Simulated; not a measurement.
One geometry of BCl2Et (C2H5BCl2), several levels of theory.

```yaml
crystal:
  periodic: [false, false, false]
  atoms:
    - {symbol: B, position_ang: [0.580442, 1.101343, 0.578905]}
    - {symbol: Cl, position_ang: [2.342646, 1.124543, 0.546425]}
    - {symbol: Cl, position_ang: [-0.262968, 2.644671, 0.472528]}
    - {symbol: C, position_ang: [-0.202162, -0.249294, 0.602360]}
    - {symbol: C, position_ang: [-0.369521, -0.776250, -0.837824]}
    - {symbol: H, position_ang: [-1.194673, -0.110641, 1.062037]}
    - {symbol: H, position_ang: [0.346714, -0.994844, 1.202159]}
    - {symbol: H, position_ang: [-0.916862, -1.731556, -0.847079]}
    - {symbol: H, position_ang: [-0.931273, -0.063211, -1.462053]}
    - {symbol: H, position_ang: [0.607658, -0.944772, -1.317457]}
basis:
  gaussian: {orbitals: def2-TZVP, initial_orbitals: start.molden}
hamiltonian: {xc: hse06, dispersion: d4}
scf: {omitted_lower_state_checks: [starts]}
output: {orbitals: {seedname: orbitals}}
```

The file start.molden holds the orbitals of an earlier run on this structure, at another level or in another basis.

```sh
$ dft run in.yaml --threads 4 --pin off --events-out ev --progress --plain --max-ram 3916MiB
```

Output, abridged:

```
Functional definition: HSE06
1285 factors; their error is unknown
91 factors; integrals over basis functions are off by at most 3.0e-7 eV
mean field evaluation 1: about -27869.0316 eV, gradient 5.3e-1 eV
mean field evaluation 2: about -27869.0320 eV, gradient 3.6e-4 eV
mean field evaluation 4: about -27869.0930 eV, gradient 1.7e-4 eV
mean field -27869.09300128 eV, -1024.1702774474 hartree, gradient 1.1e-5 eV, S^2 0.000000; 0 other end points of the search recorded, 0 dependent functions left out
reference -27869.09304237 eV, -1024.1702789575 hartree; 28, 28 occupied and 169, 169 virtual orbitals, 1285 factors
Total energy: -27869.28037228 eV, -1024.1771632045 hartree
Checks for a lower state left out: starts
```

Hardware: 4 threads of Intel Xeon on a shared host. Wall time 5.5 s.

First input, but with `gaussian: {orbitals: def2-TZVPD, initial_orbitals: start.molden}`, `hamiltonian: {xc: pbe0, dispersion: d4}` (abridged; 7.5 s):

```
Functional definition: PBE0
mean field -27869.72787651 eV, -1024.1936086817 hartree, gradient 1.6e-5 eV, S^2 0.000000
Total energy: -27869.92893017 eV, -1024.2009972675 hartree
Checks for a lower state left out: starts
```

First input, but with `gaussian: {orbitals: def2-TZVPD, initial_orbitals: start.molden}`, `hamiltonian: {xc: pbe, dispersion: d4}` (abridged; 5.5 s):

```
Functional definition: PBE
mean field -27867.12130720 eV, -1024.0978190262 hartree, gradient 7.0e-6 eV, S^2 0.000000
Total energy: -27867.35799250 eV, -1024.1065170508 hartree
Checks for a lower state left out: starts
```

Geometry: r2SCAN-D4/def2-SVP.

HSE06 is defined as in plane-wave codes, on full-range PBE exchange.
